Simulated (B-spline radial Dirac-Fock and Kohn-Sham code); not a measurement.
Model: ΔSCF Dirac-Fock with Breit, self-energy and vacuum polarisation, finite nucleus, configuration average. Program: a radial finite-basis atomic code. Free neutral atoms.

Question: Order these X-ray lines by photon energy, lowest first.
A. Sb Lβ3
B. La Lβ4
C. Tm Lγ2
D. Bk Mγ
E. Nd Lℓ
F. Ce Lγ2

Answer: A (3936.7 eV), D (4082.1 eV), E (4629.6 eV), B (5063.5 eV), F (6318.2 eV), C (9736.2 eV).

Values without a named source are computed, but for edge energies of neutral atoms, which are taken from tables.
